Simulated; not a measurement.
A CCSD(T) single point on `C[O][In]([CH3])[CH](C)C`.

```yaml
crystal:
  periodic: [false, false, false]
  atoms:
    - {symbol: C, position_ang: [1.117729, -2.588894, -0.820998]}
    - {symbol: O, position_ang: [0.428347, -1.603632, -0.119360]}
    - {symbol: In, position_ang: [0.347394, 0.339558, -0.634987]}
    - {symbol: C, position_ang: [1.466723, 0.716342, -2.425696]}
    - {symbol: C, position_ang: [-0.880331, 1.235885, 0.903984]}
    - {symbol: C, position_ang: [-0.204471, 1.056474, 2.257399]}
    - {symbol: C, position_ang: [-2.261050, 0.592630, 0.887703]}
    - {symbol: H, position_ang: [1.879020, -3.062628, -0.184660]}
    - {symbol: H, position_ang: [0.434327, -3.383588, -1.153143]}
    - {symbol: H, position_ang: [1.637385, -2.217031, -1.719256]}
    - {symbol: H, position_ang: [1.413518, 1.764102, -2.719398]}
    - {symbol: H, position_ang: [2.510551, 0.442710, -2.261834]}
    - {symbol: H, position_ang: [1.073133, 0.096697, -3.233364]}
    - {symbol: H, position_ang: [-0.974403, 2.303135, 0.684077]}
    - {symbol: H, position_ang: [-0.838934, 1.457280, 3.058658]}
    - {symbol: H, position_ang: [-0.030044, 0.000042, 2.478647]}
    - {symbol: H, position_ang: [0.757885, 1.572526, 2.318584]}
    - {symbol: H, position_ang: [-2.198288, -0.489165, 1.033165]}
    - {symbol: H, position_ang: [-2.797337, 0.771769, -0.048486]}
    - {symbol: H, position_ang: [-2.881165, 0.995779, 1.698976]}
basis:
  gaussian: {orbitals: def2-TZVPP}
correlation: {method: ccsd_t}
output: {orbitals: {seedname: orbitals}}
```

```sh
$ dft run in.yaml --threads 2 --pin off --events-out ev --progress --plain --max-ram 32768MiB --backend cuda --devices 0, --max-vram 18GiB
```

Output of the program, abridged:

```
Functional definition: HF
2615 factors; integrals over basis functions are off by at most 1.2e-3 eV
mean field evaluation 1: about -12538.7661 eV, gradient 5.6e1 eV
mean field evaluation 2: about -12538.9822 eV, gradient 5.6e1 eV
mean field evaluation 4: about -12546.1898 eV, gradient 6.9e0 eV
mean field evaluation 8: about -12546.3231 eV, gradient 4.1e-1 eV
mean field -12546.32367136 eV, -461.0688907190 hartree, gradient 1.3e-6 eV, S^2 0.000000; 0 other end points of the search recorded, 0 dependent functions left out
10 core orbitals not correlated: weight in the atoms' cores, before any rotation towards them, 1.000 or more for the frozen orbitals, at most 0.000 for the correlated occupied ones
reference -12546.32367136 eV, -461.0688907190 hartree; 26, 26 occupied and 382, 382 virtual orbitals, 2615 factors
second order -38.82649028 eV of doubles, -0.00000000 eV of singles
cycle   1  -39.11461812 eV  change   -2.9e-1 eV  update   1.4e-1
cycle   2  -40.02551591 eV  change   -9.1e-1 eV  update   4.3e-2
cycle   3  -40.25099520 eV  change   -2.3e-1 eV  update   2.7e-2
cycle   4  -40.25168543 eV  change   -6.9e-4 eV  update   8.1e-3
cycle   5  -40.24488652 eV  change    6.8e-3 eV  update   4.9e-3
cycle   6  -40.24634910 eV  change   -1.5e-3 eV  update   2.0e-3
cycle   7  -40.24616916 eV  change    1.8e-4 eV  update   8.6e-4
cycle   8  -40.24587092 eV  change    3.0e-4 eV  update   2.9e-4
cycle   9  -40.24595789 eV  change   -8.7e-5 eV  update   1.1e-4
cycle  10  -40.24602400 eV  change   -6.6e-5 eV  update   4.4e-5
cycle  11  -40.24597040 eV  change    5.4e-5 eV  update   1.7e-5
perturbative correction -1.54078105 eV, -0.0566226593 hartree
Total energy: -12588.11042282 eV, -462.6045255109 hartree
```

It took 26 s on 2 threads of an AMD EPYC 7R13 on a shared host and a share of an NVIDIA H100 80 GB, with 1.8 GiB of host memory at the peak.

MP2 recovers 92.9 % of the CCSD(T) correlation energy and the triples give 3.7 %; T1 = 0.0135.
